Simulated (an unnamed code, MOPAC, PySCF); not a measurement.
Isomers of CH8Si3. Isolated molecules, 0 K electronic values unless said otherwise. One relaxed conformer stands for each flexible species; it need not be the lowest. Strings in code marks are SMILES.

Quantity: vertical ionisation energy (energy after one electron is removed minus that of the parent at the parent's geometry), in eV. The restricted reference of `[SiH2]=C[SiH2][SiH3]`, `C=[SiH][SiH2][SiH3]`, `[SiH3]/C=[SiH]\[SiH3]`, `C[SiH2][SiH]=[SiH2]`, `C[Si](=[SiH2])[SiH3]`, `C/[SiH]=[SiH]/[SiH3]`, `C/[SiH]=[SiH]\[SiH3]` and `[SiH2]=[SiH]C[SiH3]` is unstable towards unrestricted orbitals.

Level 1: frozen-core CCSD(T)/cc-pVTZ // PBE0-D3(BJ)/def2-TZVP (unnamed code)
Level 2: minus the HOMO energy of PBE0-D3(BJ)/def2-TZVP (PySCF)
Level 3: minus the HOMO energy of PM7 // PBE0-D3(BJ)/def2-TZVP (MOPAC)
Level 4: HF/cc-pVTZ // PBE0-D3(BJ)/def2-TZVP (unnamed code)

| species | level 1 | level 2 | level 3 | level 4 |
|---|---|---|---|---|
| `C[SiH2][SiH]=[SiH2]` (C–Si–Si–Si torsion 105°) | 7.80 | 5.91 | 8.34 | 6.51 |
| `[SiH2]=C[SiH2][SiH3]` (Si–C–Si–Si torsion 0°) | 8.92 | 6.94 | 9.42 | 7.43 |
| `[SiH2]=[SiH]C[SiH3]` (Si–Si–C–Si torsion 71°) | 7.74 | 5.82 | 8.07 | 6.42 |
| `C/[SiH]=[SiH]\[SiH3]` | 7.61 | 5.75 | 8.30 | 6.33 |
| `[SiH2]=C([SiH3])[SiH3]` | 9.04 | 7.11 | 9.44 | 7.65 |
| `C[Si](=[SiH2])[SiH3]` | 7.57 | 5.72 | 8.35 | 6.30 |
| `[SiH3][Si@@H]1C[SiH2]1` | 8.57 | 6.67 | 9.66 | 7.58 |
| `C/[SiH]=[SiH]/[SiH3]` | 7.61 | 5.75 | 8.30 | 6.33 |
| `[SiH3]/C=[SiH]\[SiH3]` | 8.73 | 6.83 | 9.45 | 7.22 |
| `C=[SiH][SiH2][SiH3]` (C–Si–Si–Si torsion 111°) | 8.48 | 6.56 | 9.42 | 6.90 |
| `C1[SiH2][SiH2][SiH2]1` | 9.12 | 7.16 | 9.78 | 8.30 |
